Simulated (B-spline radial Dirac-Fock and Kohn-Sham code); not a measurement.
## Magnetic form factor of the 4d shell of Fm⁵⁵⁺

System: the Fm⁵⁵⁺ ion, configuration [Kr] 4d9.

Input of the calculation (task.json; shells as n, l, electrons):

```json
{"items": [{
  "Z": 100,
  "q": 55,
  "cfg": [[1, 0, 2], [2, 0, 2], [2, 1, 6], [3, 0, 2], [3, 1, 6], [3, 2, 10], [4, 0, 2], [4, 1, 6], [4, 2, 9]],
  "A": 257,
  "rrms": 5.8852,
  "do": ["scatter"],
  "s": [0.0, 0.05, 0.1, 0.15, 0.2, 0.25, 0.3, 0.35, 0.4, 0.45, 0.5, 0.6, 0.7, 0.8, 0.9, 1.0, 1.1, 1.2, 1.4, 1.6, 1.8, 2.0, 2.5, 3.0, 3.5, 4.0, 5.0, 6.0],
  "pz": [0, 0.1, 0.14, 0.2, 0.28, 0.39, 0.55, 0.78, 1.1, 1.5, 2.2, 3.1, 4.3, 6.0, 8.5, 12.0, 17.0, 24.0, 33.0, 47.0, 66.0],
  "hv_scatter": [5000, 8047.8, 10000, 20000, 50000, 100000, 500000, 1000000]
}]}
```

Command: `python xray_run.py task.json out`

Method: relativistic Hartree-Fock (Dirac-Fock) wave functions, averaged over the configuration. Computed with a radial B-spline solver. ⟨j_K⟩ is the integral of the 4d radial density with the spherical Bessel function j_K(4πsr), s = sin θ/λ.

```
s (Å⁻¹)    ⟨j0⟩    ⟨j2⟩    ⟨j4⟩
      0  1.0000  0.0000  0.0000
   0.05  0.9983  0.0007  0.0000
    0.1  0.9934  0.0026  0.0000
   0.15  0.9851  0.0059  0.0000
    0.2  0.9737  0.0105  0.0000
   0.25  0.9592  0.0162  0.0001
    0.3  0.9417  0.0231  0.0002
   0.35  0.9214  0.0310  0.0004
    0.4  0.8984  0.0398  0.0006
   0.45  0.8730  0.0495  0.0009
    0.5  0.8453  0.0599  0.0014
    0.6  0.7841  0.0824  0.0028
    0.7  0.7168  0.1063  0.0050
    0.8  0.6453  0.1305  0.0081
    0.9  0.5717  0.1539  0.0122
      1  0.4980  0.1756  0.0175
    1.1  0.4259  0.1947  0.0239
    1.2  0.3570  0.2106  0.0313
    1.4  0.2339  0.2311  0.0488
    1.6  0.1358  0.2353  0.0683
```

Radial moments of the shell: ⟨r²⟩ = 0.09025, ⟨r⁴⟩ = 0.01192, ⟨r⁶⟩ = 0.002068 in powers of bohr.
